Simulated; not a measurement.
Kinetic energies: the exact non-interacting value of the Kohn-Sham orbitals and orbital-free approximations, as 100 (|E| - |E exact|)/|E exact|, negative where the magnitude is too small. Species: Bh7+ [Rn] 5f14; Pr57+ [He]. Method: non-relativistic Kohn-Sham, exchange-only B88, spin-polarised, spherical densities, point nucleus; computed with a radial shooting solver on a logarithmic mesh with Libxc functionals. Every spin shell is full or empty, so the densities are truly spherical. Functionals are evaluated on that one density, not self-consistently.

functional          Bh7+    Pr57+
exact (hartree)  36724.6  3443.92
Thomas-Fermi       -4.19    -8.28
von Weizsacker    -67.90    0.00
TF + vW           +27.91   +91.72
TF + vW/5          +2.23   +11.72
LC94               +0.04    +2.32
APBEK              +0.06    +2.16
revAPBEK           +0.17    +3.05
Perdew 92          -0.62    +2.86
LKT               +14.28   +62.72
PG1               +11.11   +55.41
Ernzerhof          -0.44    +6.80

Run times: of two timed runs behind this, the shorter took 0.1 s of wall time and the longer 0.47 s, on one thread (processor not recorded).
